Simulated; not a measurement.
Consider the ligand exchange at a Zn–Cl bond: `C[CH2][Zn][Cl]` + NH₃ → `C[CH2][Zn][NH2]` + HCl.

Calculated with an electronic-structure code (gas phase, PBE0-D4/def2-TZVP geometries, no zero-point term in ΔE). CBS: MP2 limit from def2 TZ/QZ plus the TZ coupled-cluster correction, frozen cores. This one scheme is used for every species. DFT in def2-TZVPP. Scalar relativity is left out up to krypton. Each species was taken in one conformer, which may not be the lowest.

Problem. Is it downhill or uphill in electronic energy at CCSD(T)/CBS, and by how much? (Best estimate.)

Solution. The program gave: Uphill: ΔE = +131.9 kJ/mol.

Problem. What do these levels give: B97M-V, ωB97X-V, PBE-QIDH, r2SCANh, BHLYP, MP2/def2-TZVPP? (Estimate.)

Solution. Computed: B97M-V 136.8, ωB97X-V 131.9, PBE-QIDH 134.7, r2SCANh 134.8, BHLYP 142.1, MP2/def2-TZVPP 124.0 kJ/mol.

Largest T1 diagnostic among the species: 0.014.

From BLYP to BHLYP (50 % exact exchange), in def2-TZVPP and without D4, ΔE moves by +16.3 kJ/mol. Leaving LDA and LC-ωPBE aside and taking each functional with its dispersion term where it has one, the values, not all of them listed here, spread over 17.7 kJ/mol, from BLYP-D4 to BHLYP-D4. LDA lies −9.1 kJ/mol from PBE without D4.

Wall times of runs on species here (2 to 11 atoms): CCSD(T)/def2-TZVPP single point (2 runs), 0.25 to 1.6 s each on 2 threads; PBE0-D4/def2-TZVP vibrational analysis (4 runs), 1.5 s to 2.7 min each on 2 to 4 threads. They ran on various AMD EPYC and Arm Neoverse processors (where recorded). Some hosts were shared, and the program was a development build.
